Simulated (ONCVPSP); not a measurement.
## How hard is this Gd (Z = 64) ONCV potential?

gadolinium (Gd), optimised norm-conserving Vanderbilt (ONCV), made with ONCVPSP 4.0.1 (LDA (Perdew-Zunger), scalar-relativistic). Core [Kr] 4d10 5s2, reference 4f7 5p6 5d1 6s1 (charge +1). Waves: 6s: rc 2.95 bohr, ncon 4, nbas 8, qcut 1.9 1/bohr, 2 projectors, debl 2 Ha; 5p: rc 1.70 bohr, ncon 3, nbas 6, qcut 5.8 1/bohr, 2 projectors, debl 1.7 Ha; 5d: rc 3.55 bohr, ncon 3, nbas 8, qcut 4.3 1/bohr, 2 projectors, debl 0.5 Ha; 4f: rc 1.00 bohr, ncon 4, nbas 9, qcut 15.4 1/bohr, 2 projectors, debl 3.1 Ha. Local part: polynomial inside 0.75 bohr (lpopt 4, dvloc0 6 Ha). Core correction: Teter function, fcfact 3.5, rcfact 1.6.

Problem. For each optimised wave give the share of its norm inside rc, the residual kinetic energy above qcut (Ha) and the cutoffs (Ha) for errors of 10, 1, 0.1 and 0.01 mHa per electron.

Solution.

```csv
wave,norm inside rc,residual KE,10 mHa,1 mHa,0.1 mHa,0.01 mHa
6s,0.299,2.1e-03,1.2,2.3,7.7,15.3
s projector 2,0.161,2.6e-01,5.8,12.4,20.6,23.9
5p,0.651,2.2e-04,8.1,14.1,26.7,59.9
p projector 2,0.053,1.2e-04,4.9,12.9,17.2,37.3
5d,0.834,2.3e-07,4.6,6.0,7.0,8.0
d projector 2,0.108,4.9e-07,4.2,5.9,7.1,8.2
4f,0.707,2.1e-04,97.4,109.8,174.7,357.0
f projector 2,0.045,1.4e-04,90.5,106.8,121.9,280.6
```

The occupied waves need 110 Ha and 175 Ha for 1 and 0.1 mHa. Note: ghosts flagged at negative energy: s at -297.9 eV, s at -14.8 eV; GHOST(+) flagged for p at 62.7 eV, d at 68.9 eV. A true bound ghost makes a file unfit for plane-wave use. 2 of 4 tests not solved or not reliable.

Run time: the ONCVPSP run behind this needed 5.9 s of wall time on one thread (processor not recorded).
